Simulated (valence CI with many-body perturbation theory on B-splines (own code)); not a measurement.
Forbidden lines of Lr⁹⁶⁺

Method: valence CI with perturbative core correlation (CI+MBPT): five valence electrons over a frozen Dirac-Fock core [He], a basis of 11 s, 11 p, 10 d, 8 f, 5 g, 2 h functions for each j, with the one-electron correlation potential Σ1 (screened to all orders), the two-electron term Σ2, the three-electron term Σ3, Breit, model QED; selected single and double excitations, second order for the rest, scaled by the run's own slope (own B-spline code, finite nucleus).

The last digits are not significant, and no measured levels were compared; by estimate large intervals hold to a few tenths of a per cent, small ones and those within an open d or f shell to about a per cent. Among the levels kept, up to 7000 cm⁻¹ of a level comes from second order outside the variational space, and about a tenth of that is noise between levels of different J, which matters for small intervals.

Lines 51 to 100 of 101 in falling wavelength, among levels below 2280.3 Ry, chosen from the decays that carry over 1 % of a level's rate. Wavelengths and rates use the calculated energies. Electric multipoles are in the length gauge, E1 and E2 with the static RPA response of the core. S is in atomic units (e²a₀⁴ for E2 and M2, e²a₀⁶ for E3), for M1 in squared Bohr magnetons. Weak lines are less certain than strong ones. Lines between different terms over intervals too small for the method are left out, as are lines whose strength nearly cancels. The highest levels of a list are the least certain.

Levels are named by their leading jj configuration (3d3/2^4 stands for four electrons in 3d with j = 3/2), which in mixed levels can hold well under half, so a name can repeat and another be missing. Letters in brackets count levels of one name in rising energy.

```tsv
λ vac (nm)	Upper	Lower	Type	A (s⁻¹)	S (a.u.)
0.07344	(2s^2 2p1/2 2p3/2 3p1/2) J=3/2 [b]	(2s^2 2p1/2 2p3/2^2) J=3/2	E2	1.31e+12	1.00e-06
0.07344	(2s^2 2p1/2 2p3/2 3p1/2) J=3/2 [b]	(2s^2 2p1/2 2p3/2^2) J=3/2	M1	9.56e+11	5.62e-02
0.06660	(2s 2p1/2^2 2p3/2 3p3/2) J=7/2	(2s 2p1/2^2 2p3/2^2) J=3/2	E2	7.50e+11	7.02e-07
0.06597	(2s 2p1/2^2 2p3/2 3p3/2) J=7/2	(2s 2p1/2^2 2p3/2^2) J=5/2	E2	7.13e+12	6.37e-06
0.06597	(2s^2 2p1/2 2p3/2 3p3/2) J=3/2 [b]	(2s^2 2p1/2 2p3/2^2) J=1/2	E2	4.15e+12	1.85e-06
0.06595	(2s^2 2p1/2 2p3/2 3p3/2) J=5/2 [b]	(2s^2 2p1/2 2p3/2^2) J=1/2	E2	4.24e+12	2.83e-06
0.06589	(2s 2p1/2^2 2p3/2 3p3/2) J=1/2 [b]	(2s 2p1/2^2 2p3/2^2) J=3/2	E2	1.25e+13	2.78e-06
0.06585	(2s^2 2p1/2^2 3p3/2) J=3/2	(2s^2 2p1/2^2 2p3/2) J=3/2	E2	1.06e+13	4.69e-06
0.06581	(2s^2 2p1/2 2p3/2 3p3/2) J=5/2 [a]	(2s^2 2p1/2 2p3/2^2) J=5/2	E2	1.68e+12	1.11e-06
0.06579	(2s^2 2p1/2 2p3/2 3p3/2) J=1/2 [a]	(2s^2 2p1/2 2p3/2^2) J=5/2	E2	2.43e+12	5.35e-07
0.06578	(2s^2 2p1/2 2p3/2 3p3/2) J=3/2 [a]	(2s^2 2p1/2 2p3/2^2) J=5/2	E2	5.76e+12	2.53e-06
0.06577	(2s^2 2p1/2 2p3/2 3p3/2) J=7/2	(2s^2 2p1/2 2p3/2^2) J=5/2	E2	7.60e+12	6.68e-06
0.06575	(2s^2 2p1/2 2p3/2 3p3/2) J=5/2 [a]	(2s^2 2p1/2 2p3/2^2) J=3/2	E2	6.76e+12	4.45e-06
0.06574	(2s^2 2p1/2 2p3/2 3p3/2) J=1/2 [a]	(2s^2 2p1/2 2p3/2^2) J=3/2	E2	6.15e+12	1.35e-06
0.06572	(2s^2 2p1/2 2p3/2 3p3/2) J=3/2 [a]	(2s^2 2p1/2 2p3/2^2) J=3/2	E2	2.51e+12	1.10e-06
0.06572	(2s^2 2p1/2 2p3/2 3p3/2) J=7/2	(2s^2 2p1/2 2p3/2^2) J=3/2	E2	8.57e+11	7.50e-07
0.06546	(2s^2 2p1/2 2p3/2 3p3/2) J=1/2 [b]	(2s^2 2p1/2 2p3/2^2) J=5/2	E2	1.39e+13	2.97e-06
0.06540	(2s^2 2p1/2 2p3/2 3p3/2) J=1/2 [b]	(2s^2 2p1/2 2p3/2^2) J=3/2	E2	7.55e+12	1.61e-06
0.06396	(2s 2p1/2^2 2p3/2 3d5/2) J=9/2	(2s 2p1/2^2 2p3/2^2) J=5/2	M2	1.15e+12	1.10e-06
0.06396	(2s 2p1/2^2 2p3/2 3d5/2) J=9/2	(2s 2p1/2^2 2p3/2^2) J=5/2	E3	7.63e+10	1.06e-07
0.06375	(2s^2 2p1/2 2p3/2 3d5/2) J=9/2	(2s^2 2p1/2 2p3/2^2) J=5/2	M2	1.16e+12	1.09e-06
0.06375	(2s^2 2p1/2 2p3/2 3d5/2) J=9/2	(2s^2 2p1/2 2p3/2^2) J=5/2	E3	7.76e+10	1.06e-07
0.04866	(2s^2 2p1/2^2 4p3/2) J=3/2	(2s^2 2p1/2^2 2p3/2) J=3/2	E2	4.34e+12	4.23e-07
0.04799	(2s^2 2p1/2^2 4f7/2) J=7/2	(2s^2 2p1/2^2 2p3/2) J=3/2	E2	5.03e+13	9.15e-06
0.04790	(2s^2 2p1/2 2p3/2 3p3/2) J=5/2 [a]	(2s^2 2p1/2^2 2p3/2) J=3/2	E2	2.06e+12	2.79e-07
0.04790	(2s^2 2p1/2 2p3/2 3p3/2) J=5/2 [a]	(2s^2 2p1/2^2 2p3/2) J=3/2	M1	1.29e+12	3.16e-02
0.04789	(2s^2 2p1/2 2p3/2 3p3/2) J=1/2 [a]	(2s^2 2p1/2^2 2p3/2) J=3/2	E2	4.77e+12	2.14e-07
0.04789	(2s^2 2p1/2 2p3/2 3p3/2) J=1/2 [a]	(2s^2 2p1/2^2 2p3/2) J=3/2	M1	8.66e+11	7.05e-03
0.04788	(2s^2 2p1/2 2p3/2 3p3/2) J=3/2 [a]	(2s^2 2p1/2^2 2p3/2) J=3/2	E2	9.29e+12	8.36e-07
0.04788	(2s^2 2p1/2 2p3/2 3p3/2) J=7/2	(2s^2 2p1/2^2 2p3/2) J=3/2	E2	7.97e+12	1.43e-06
0.04780	(2s^2 2p1/2 2p3/2 3p3/2) J=3/2 [b]	(2s^2 2p1/2^2 2p3/2) J=3/2	E2	1.44e+12	1.29e-07
0.04780	(2s^2 2p1/2 2p3/2 3p3/2) J=3/2 [b]	(2s^2 2p1/2^2 2p3/2) J=3/2	M1	1.35e+12	2.19e-02
0.04779	(2s^2 2p1/2 2p3/2 3p3/2) J=5/2 [b]	(2s^2 2p1/2^2 2p3/2) J=3/2	E2	9.00e+12	1.20e-06
0.04771	(2s^2 2p1/2 2p3/2 3p3/2) J=1/2 [b]	(2s^2 2p1/2^2 2p3/2) J=3/2	E2	5.95e+12	2.63e-07
0.04693	(2s 2p1/2^2 2p3/2 3p3/2) J=7/2	(2s^2 2p1/2^2 2p3/2) J=3/2	M2	8.60e+11	1.40e-07
0.04680	(2s^2 2p1/2 2p3/2 3d5/2) J=9/2	(2s^2 2p1/2^2 2p3/2) J=3/2	E3	2.95e+11	4.61e-08
0.04665	(2s 2p1/2^2 2p3/2 3d3/2) J=5/2 [a]	(2s^2 2p1/2^2 2p3/2) J=3/2	E2	4.45e+13	5.27e-06
0.04663	(2s 2p1/2^2 2p3/2 3d3/2) J=7/2	(2s^2 2p1/2^2 2p3/2) J=3/2	E2	7.60e+13	1.20e-05
0.04663	(2s 2p1/2^2 2p3/2 3d3/2) J=3/2 [a]	(2s^2 2p1/2^2 2p3/2) J=3/2	E2	1.57e+13	1.23e-06
0.04639	(2s 2p1/2^2 2p3/2 3d3/2) J=3/2 [b]	(2s^2 2p1/2^2 2p3/2) J=3/2	E2	5.69e+13	4.37e-06
0.04639	(2s 2p1/2^2 2p3/2 3d3/2) J=5/2 [b]	(2s^2 2p1/2^2 2p3/2) J=3/2	E2	3.84e+13	4.42e-06
0.04636	(2s 2p1/2^2 2p3/2 3d3/2) J=1/2 [b]	(2s^2 2p1/2^2 2p3/2) J=3/2	E2	7.58e+13	2.90e-06
0.04584	(2s 2p1/2^2 2p3/2 3d5/2) J=5/2 [a]	(2s^2 2p1/2^2 2p3/2) J=3/2	E2	6.62e+13	7.18e-06
0.04581	(2s 2p1/2^2 2p3/2 3d5/2) J=3/2 [a]	(2s^2 2p1/2^2 2p3/2) J=3/2	E2	1.29e+14	9.32e-06
0.04576	(2s 2p1/2^2 2p3/2 3d5/2) J=1/2	(2s^2 2p1/2^2 2p3/2) J=3/2	E2	1.31e+14	4.71e-06
0.04563	(2s 2p1/2^2 2p3/2 3d5/2) J=7/2 [b]	(2s^2 2p1/2^2 2p3/2) J=3/2	E2	7.71e+13	1.09e-05
0.04344	(2s^2 2p1/2^2 5p3/2) J=3/2	(2s^2 2p1/2^2 2p3/2) J=3/2	E2	1.94e+12	1.07e-07
0.04323	(2s^2 2p1/2^2 5f5/2) J=5/2	(2s^2 2p1/2^2 2p3/2) J=3/2	E2	7.33e+12	5.93e-07
0.04316	(2s^2 2p1/2^2 5f7/2) J=7/2	(2s^2 2p1/2^2 2p3/2) J=3/2	E2	3.07e+13	3.28e-06
0.04095	(2s^2 2p1/2^2 6f5/2) J=5/2	(2s^2 2p1/2^2 2p3/2) J=3/2	E2	4.77e+12	2.94e-07
```

The run behind this took 1.9 min on one thread of Arm Neoverse V1. The host was shared, so the time is rough.
